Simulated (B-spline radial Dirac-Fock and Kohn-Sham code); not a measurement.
U¹⁴⁺: scattering cross sections and density moments

System: U¹⁴⁺ in the configuration [Xe] 4f14 5d10.

Calculated with an atomic code on a B-spline grid, using configuration-average Dirac-Fock orbitals.

| Item | Value |
| --- | --- |
| Sum of ⟨r⟩ | 28.42 bohr |
| Sum of ⟨r²⟩ | 17.62 bohr² |
| Sum of ⟨1/r⟩ | 777.82 per bohr |
| Langevin diamagnetic susceptibility | -14.0 × 10⁻⁶ cm³/mol |
| Lamb shielding (α²/3)Σ⟨1/r⟩ | 13810 ppm |

Coherent scattering is the Thomson cross section weighted by f₀², without anomalous dispersion; incoherent scattering is Klein-Nishina weighted by S. The Lamb formula is the non-relativistic shielding expression. Electron correlation is left out. A dash stands where the photon energy is too low for the approximation behind that column; near and below the binding energies the other columns are rough too.

```csv
hν (keV),coherent (b),incoherent (b),incoherent per electron (b)
1,4004,–,–
2,3880,–,–
5,3206,4.124,0.0529
10,2093,9.802,0.126
20,1042,18.01,0.231
50,300.2,28.03,0.359
100,98.68,30.79,0.395
500,5.501,21.80,0.279
```

Incoherent scattering overtakes coherent scattering between 100 and 500 keV.
